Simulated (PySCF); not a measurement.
Values are calculated unless marked as measured or tabulated.
CH3ClFGe

The system: CH3ClFGe, a small molecule (built as: C site whose three back bonds go to GeH3, F, Cl); neutral, doublet. The structure, one conformer, was relaxed in the gas phase by PBE0-D3(BJ)/def2-SVP. No frequency run checks that it is a minimum.

SMILES: F[C](Cl)[GeH3]

```xyz
7

C    -0.676    0.859    0.059
Ge    0.624   -0.569   -0.161
F    -1.598    1.040   -0.880
Cl   -1.173    1.395    1.615
H     1.089   -0.540   -1.623
H    -0.012   -1.936    0.162
H     1.778   -0.282    0.807
```
Atom numbers follow the order of the file, from 1.

EPR values by unrestricted B3LYP, IGLO-III on C Cl F, def2-TZVP-core on Ge, pcH-1 on H (-core: s and p functions uncontracted, three tight s functions added).

(1) Predict g and the largest hyperfine couplings. Where does the spin sit?

(2) How do the isotropic couplings move with BHandHLYP?

## Answers

(1) g = 2.0005, 2.0059, 2.0096. The spin sits on C1 (84 %, bonded to 1 Cl + 1 F + 1 Ge) by Mulliken populations.
```
atom  isotope  isotropic (MHz)  dipolar, principal values (MHz)
  F3      19F            150.2            -226.6, -201.8, 428.3
  C1      13C            195.2              -78.3, -75.6, 153.9
  H6       1H             84.7                  -2.3, -2.1, 4.4
 Cl4     35Cl              9.1               -28.1, -19.2, 47.3
  H5       1H              1.7                  -3.2, -2.3, 5.5
  H7       1H              0.5                  -3.2, -2.4, 5.6
```

(2) F3 150.2 to 211.5 MHz, C1 195.2 to 238.6 MHz, H6 84.7 to 81.2 MHz, Cl4 9.1 to 12.8 MHz.

Hyperfine couplings lack scalar relativity, which matters from Cu on.

Time and hardware: of two timed runs behind this (inputs of 7 atoms), the shorter took 56 s of wall time and the longer 69 s, on one thread of Arm Neoverse V2. The hosts were shared with other jobs, which can slow a run.
